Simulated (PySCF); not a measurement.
Compound: C3H11NSi2.
Atom-mapped SMILES: `[CH3:1][NH:2][SiH:3]1[CH2:4][SiH2:5][CH2:6]1` (hydrogens: H7, H8, H9 on C1; H10 on N2; H11 on Si3; H12, H13 on C4; H14, H15 on Si5; H16, H17 on C6)

The same species was optimised twice, with GFN2-xTB and with PBE0-D3(BJ)/def2-SVP (PySCF), and the same property calculations (PySCF, gas phase) were run on both structures.

```tsv
coordinate	GFN2-xTB	PBE0-D3(BJ)/def2-SVP	change
Si3–C6 (Å)	1.915	1.900	-0.015
Si3–C4 (Å)	1.910	1.897	-0.013
N2–Si3 (Å)	1.720	1.732	+0.012
Si5–C6 (Å)	1.917	1.906	-0.011
C4–Si5 (Å)	1.912	1.908	-0.004
C1–N2 (Å)	1.442	1.443	+0.001
C4–Si3–C6 (°)	88.6	93.0	+4.4
Si3–C4–Si5 (°)	91.6	87.3	-4.3
Si3–C6–Si5 (°)	91.3	87.2	-4.1
C4–Si5–C6 (°)	88.5	92.5	+4.0
C1–N2–Si3 (°)	121.8	124.0	+2.2
N2–Si3–C4 (°)	109.9	110.8	+0.9
N2–Si3–C6 (°)	112.0	112.2	+0.2
C1–N2–Si3–C4 (°)	-173	-165	+8
```

Rotational constants: A = 5052, B = 1321, C = 1203 MHz (GFN2-xTB) against A = 4791, B = 1378, C = 1237 MHz (PBE0-D3(BJ)/def2-SVP). Point groups within 0.08 Å: C1 and C1.

On the GFN2-xTB structure: HOMO (eV) -6.66 [PBE0/pcSseg-1]; LUMO (eV) 0.35 [PBE0/pcSseg-1]; dipole (D) 1.43 [PBE0/pcSseg-1]; GIAO shielding of C1 (ppm) 156.6 [PBE0/pcSseg-1]; GIAO shielding of N2 (ppm) 240.7 [PBE0/pcSseg-1]; GIAO shielding of Si3 (ppm) 356.7 [PBE0/pcSseg-1]; GIAO shielding of C4/C6 (mean) (ppm) 187.4 [PBE0/pcSseg-1]; GIAO shielding of Si5 (ppm) 390.4 [PBE0/pcSseg-1].

Q: What do these properties become on the PBE0-D3(BJ)/def2-SVP structure?

A: 
```
                                    property          level  on GFN2-xTB  on PBE0-D3(BJ)/def2-SVP  change
                                   HOMO (eV)  PBE0/pcSseg-1        -6.66                    -6.61   +0.05
                                   LUMO (eV)  PBE0/pcSseg-1         0.35                     0.50   +0.15
                                  dipole (D)  PBE0/pcSseg-1         1.43                     1.39   -0.04
energy, GFN2-xTB geometry as zero (kcal/mol)  PBE0/pcSseg-1          0.0                     -3.0    -3.0
                  GIAO shielding of C1 (ppm)  PBE0/pcSseg-1        156.6                    155.7    -0.9
                  GIAO shielding of N2 (ppm)  PBE0/pcSseg-1        240.7                    238.8    -1.9
                 GIAO shielding of Si3 (ppm)  PBE0/pcSseg-1        356.7                    356.8    +0.1
        GIAO shielding of C4/C6 (mean) (ppm)  PBE0/pcSseg-1        187.4                    189.6    +2.2
                 GIAO shielding of Si5 (ppm)  PBE0/pcSseg-1        390.4                    387.2    -3.2
```

The heavy atoms differ by 0.074 Å rms after alignment. Among bonds between heavy atoms Si3–C6 changes most (-0.015 Å). Changes are differences of the printed values. Neither structure is proved a minimum here.

The values belong to the conformer `[CH3:1][NH:2][SiH:3]1[CH2:4][SiH2:5][CH2:6]1`: C1–N2–Si3–C4 -165°.

Wall-clock times with 17 atoms in the input: PBE0/pcSseg-1 NMR shielding (2 runs), 19 to 41 s each; PBE0-D3(BJ)/def2-SVP geometry optimisation, 51 s. They ran on one thread of Arm Neoverse V1 (where recorded). Each time covers all that its run computed. Some hosts were shared, so the times are rough.
